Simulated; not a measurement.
Reactions of AlB2H5O (`[BH2][AlH][BH]O`).

Isolated molecules relaxed with PBE0-D4/def2-TZVP; ΔE leaves out vibrations. CBS: MP2 limit from def2 TZ/QZ plus the TZ coupled-cluster correction, frozen cores. This one scheme is used for every species. Functionals use def2-TZVPP. B3LYP here is the variant with VWN-RPA as its local correlation; programs differ in this. Elements past krypton have def2 core potentials. For Br, Sb, Te outer-core shells are correlated without core-valence functions, which leaves a few kJ/mol of doubt a bond. Scalar relativity is left out up to krypton. Each species was taken in one conformer, which may not be the lowest.

| reaction | B2PLYP (kJ/mol) | HF/CBS(def2) (kJ/mol) | B3LYP-D4 (kJ/mol) | PBE-D4 (kJ/mol) | CCSD(T)/CBS(def2) (kJ/mol) |
| --- | --- | --- | --- | --- | --- |
| `[BH2][AlH][BH]O` + H–F → `BF` + `O[BH][AlH2]` | -180 | -193 | -176 | -160 | -166 |
| `[BH2][AlH][BH]O` + `[SiH3]S` → `OBS[SiH3]` + `[BH2][AlH2]` | -106 | -102 | -107 | -103 | -106 |
| `[BH2][AlH][BH]O` + `C[S][AlH][F]` → `O[BH][AlH][F]` + `[BH2][AlH][S]C` | -5 | -8 | -5 | -1 | -5 |
| `[BH2][AlH][BH]O` + `CC(F)[SiH3]` → `BC(C)(F)[SiH3]` + `O[BH][AlH2]` | -34 | -13 | -37 | -41 | -35 |
| `[BH2][AlH][BH]O` + NH₃ → `NBO` + `[BH2][AlH2]` | -158 | -170 | -156 | -142 | -151 |
| `[BH2][AlH][BH]O` + `FCOC(F)F` → `O[BH][AlH][F]` + `BCOC(F)F` | -278 | -270 | -273 | -256 | -278 |
| `[BH2][AlH][BH]O` + `N=C(O)[SiH3]` → `[BH2][AlH][OH]` + `N=C([SiH3])BO` | -189 | -194 | -182 | -157 | -194 |
| `[BH2][AlH][BH]O` + `[SbH2][TeH]` → `[BH2][AlH][SbH2]` + `OB[TeH]` | -78 | -68 | -72 | -78 | -80 |
| `[BH2][AlH][BH]O` + `COCN` → `BOCN` + `[CH3][AlH][BH]O` | -261 | -247 | -255 | -247 | -258 |
| `[BH2][AlH][BH]O` + HBr → `O[BH][AlH2]` + `BBr` | -118 | -120 | -113 | -106 | -116 |

Largest T1 diagnostic: 0.014, for `[BH2][AlH][BH]O`.

Wall-clock times of runs on species here (2 to 13 atoms): PBE-D4/def2-TZVPP single point (27 runs), 0.2 to 12 s each; B3LYP-D4/def2-TZVPP single point (27 runs), 0.25 to 8 s each; PBE0-D4/def2-TZVP relaxation (27 runs), 0.76 s to 4.4 min each; PBE0-D4/def2-TZVP vibrational analysis (26 runs), 1.2 s to 3.2 min each. They ran on 2 to 4 threads of various AMD EPYC, Arm Neoverse and Intel Xeon processors (where recorded). Some hosts were shared, and the program was a development build.
